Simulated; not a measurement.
Calculated with an electronic-structure code (gas phase, PBE0-D4/def2-TZVP geometries, no zero-point term in ΔE). CBS: MP2 limit from def2 TZ/QZ plus the TZ coupled-cluster correction, frozen cores. Functionals use def2-TZVPP. For Ga outer-core shells are correlated without core-valence functions, which leaves a few kJ/mol of doubt a bond. Scalar relativity is left out up to krypton. One conformer a species, not always the lowest.

`N[CH2][GaH][OH]` + `[BH2][Zn][SiH3]` → `[BH2][GaH][OH]` + `N[CH2][Zn][SiH3]`  (redistribution)

`N[CH2][GaH][OH]`:

Z-matrix (Å, degrees):
```
C
Ga 1 1.994
N 1 1.463 2 117.1
H 1 1.095 2 108.7 3 -123.5
H 1 1.095 2 108.6 3 123.4
O 2 1.796 1 121.5 3 178.8
H 2 1.568 1 125.6 3 -1.1
H 3 1.012 1 111.0 2 -59.1
H 3 1.012 1 111.0 2 58.8
H 6 0.959 2 114.6 1 0.0
```

`[BH2][Zn][SiH3]`:

Cartesian coordinates in Å:
```
B 1.719 0.260 -1.875
Zn 0.314 0.045 -0.342
Si -1.297 -0.197 1.415
H 1.593 -0.267 -2.946
H 2.714 0.920 -1.753
H -1.734 1.119 1.971
H -2.538 -0.893 0.961
H -0.770 -0.986 2.568
```

`[BH2][GaH][OH]`:

Cartesian coordinates in Å:
```
B -1.049 -0.196 -0.878
Ga 0.119 -0.031 0.838
O 1.857 0.409 0.698
H -1.165 -1.231 -1.468
H -1.650 0.737 -1.328
H -0.275 -0.237 2.339
H 2.162 0.549 -0.201
```

`N[CH2][Zn][SiH3]`:

```xyz
11

N    -1.263   -1.858    1.174
C     0.046   -1.708    0.515
Zn    0.444    0.088   -0.236
Si    0.748    2.305   -1.074
H    -1.358   -1.211    1.947
H    -2.020   -1.655    0.534
H     0.114   -2.462   -0.275
H     0.821   -1.988    1.234
H     0.673    3.336    0.003
H    -0.282    2.676   -2.089
H     2.076    2.477   -1.734
```

```
           species  PBE energy (Eh)
 `N[CH2][GaH][OH]`      -2096.13452
 `[BH2][Zn][SiH3]`      -2096.22402
  `[BH2][GaH][OH]`      -2026.92881
`N[CH2][Zn][SiH3]`      -2165.43041
```

Work out ΔE.

ΔE = (-2026.92881) + (-2165.43041) − (-2096.13452) − (-2096.22402) = -0.00068 Eh = -0.4 kcal/mol. CCSD(T)/CBS gives +1.0 kcal/mol.

Largest T1 diagnostic among the species: 0.015.

In def2-TZVPP, CCSD(T) changes the Hartree–Fock value by −1.5 kcal/mol (the triples alone add −0.3 kcal/mol) and MP2 by −1.8 kcal/mol. From PBE to PBE0 (25 % exact exchange), in def2-TZVPP and without D4, ΔE moves by +1.1 kcal/mol.

Wall times of runs on species here (7 to 11 atoms): PBE0-D4/def2-TZVPP single point (4 runs), 1.9 to 4.3 s each; PBE0-D4/def2-TZVP relaxation (4 runs), 15 to 55 s each; CCSD(T)/def2-TZVPP single point (2 runs), 32 s to 2 min each; PBE0-D4/def2-TZVP vibrational analysis (3 runs), 55 s to 1.9 min each. They ran on 2 to 4 threads of various Arm Neoverse and Intel Xeon processors (where recorded). Some hosts were shared, so the times are rough. The program was a development build.
